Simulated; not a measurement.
Relaxed structures of CH3OSi2 (charge -1), singlet (PBE0-D4/def2-TZVPD; forces vanish, vibrations not checked; lower isomers may exist, and structures with a doubtful reference or unclear bonds are left out; Å). Computed with an electronic-structure code (basis: def2-TZVPPD); correlated methods freeze the cores.

Q: Rank them by CCSD(T) energy, lowest first, and give each one's height above the lowest. Links in brackets join atoms within 1.22 times the sum of their covalent radii (1.1 for two metals). (An estimate is asked for; the value comes from the calculation.)
A.
CH₃OSi₂ ([OH][Si][CH][SiH]), total charge -1
```
7
angstrom
O -0.2020 -1.9680 0.6265
C -0.3564 0.3911 -0.8170
Si 0.3082 -0.3267 0.6800
Si -0.0109 2.1263 -1.0728
H -0.9436 -0.1711 -1.5461
H 0.8094 2.3429 0.2241
H 0.1216 -2.4210 1.4076
```
B.
CH₃OSi₂ ([OH][CH]1[Si][SiH]1), total charge -1
```
7
angstrom
O -0.8976 1.6295 -1.4952
C -0.2203 0.4046 -1.1636
Si 0.8340 0.2092 0.3566
Si -1.1974 -0.5773 0.3195
H -0.0034 -0.0965 -2.1050
H 1.7935 1.2584 0.8757
H -1.0751 2.0459 -0.6427
```
C.
CH₃OSi₂ ([O][CH][SiH][SiH]), total charge -1
```
7
angstrom
O -0.3364 1.9467 -1.6119
C -0.4084 0.8068 -1.1704
Si 0.2547 0.0848 0.4321
Si -0.1336 -2.0512 0.7880
H -0.9464 0.0346 -1.7846
H 0.9632 1.1578 1.2120
H 0.6070 -1.9796 2.1347
```
D.
CH₃OSi₂ ([OH][C][SiH][SiH]), total charge -1
```
7
angstrom
O -0.4287 2.0485 -1.4258
C -0.5859 0.7278 -1.3866
Si 0.0436 0.0070 0.2088
Si 0.0427 -2.1111 0.8298
H -0.0069 2.3919 -0.5980
H 0.5493 1.2653 0.9537
H 0.7015 -1.6858 2.1555
```

A: Computed: A (0.000 eV), C (1.063 eV), B (2.065 eV), D (3.425 eV). Heights count from the lowest.

The T1 diagnostic stays at or below 0.026. The restricted Hartree–Fock reference is unstable towards an unrestricted one at one or more of these structures.

For scale, one of the runs: CCSD(T)/def2-TZVPPD, 224 basis functions, launched by `dft run in.yaml --threads 2 --pin off --events-out ev --progress --plain --max-ram 4352MiB`. Time: 58 s of wall clock on 2 CPU threads of an Intel Xeon 6975P-C; the host was shared. Peak host memory: 3.7 GiB.
